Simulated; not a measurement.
The same substitution along the group O, S, Se.

Calculated with an electronic-structure code (gas phase, PBE0-D4/def2-TZVP geometries, no zero-point term in ΔE). CCSD(T)/CBS adds triple-zeta CCSD(T) − MP2 to the extrapolated MP2 energy (def2 sets, frozen cores). This one scheme is used for every species. DFT in def2-TZVPP. B3LYP here is the variant with VWN-RPA as its local correlation; programs differ in this. For Se outer-core shells are correlated without core-valence functions, which leaves a few kJ/mol of doubt a bond. Scalar relativity is left out up to krypton. One conformer a species, not always the lowest.

```json
{"reaction": "`CC(=N)O` + CH₃NH₂ → `CNC(C)=N` + H₂O", "CCSD(T)/CBS(def2) (kJ/mol)": "?"}
{"reaction": "`CC(=N)S` + CH₃NH₂ → `CNC(C)=N` + H₂S", "CCSD(T)/CBS(def2) (kJ/mol)": "-35"}
{"reaction": "`CC(=N)[SeH]` + CH₃NH₂ → `CNC(C)=N` + H₂Se", "CCSD(T)/CBS(def2) (kJ/mol)": "-34"}
```

(1) Fill in the missing values. (Best estimate.)

Largest T1 diagnostic: 0.013, for `CC(=N)S`.

Answers

(1) The calculation gave: `CC(=N)O` + CH₃NH₂ → `CNC(C)=N` + H₂O: -20.2 kJ/mol.

Wall times of runs on species here (3 to 13 atoms): PBE0-D4/def2-TZVPP single point (8 runs), 0.2 to 2.6 s each; PBE0-D4/def2-TZVP vibrational analysis (7 runs), 0.8 to 94 s each. They ran on 2 to 4 threads of various AMD EPYC and Arm Neoverse processors (where recorded). Some hosts were shared with other jobs. The program was a development build.
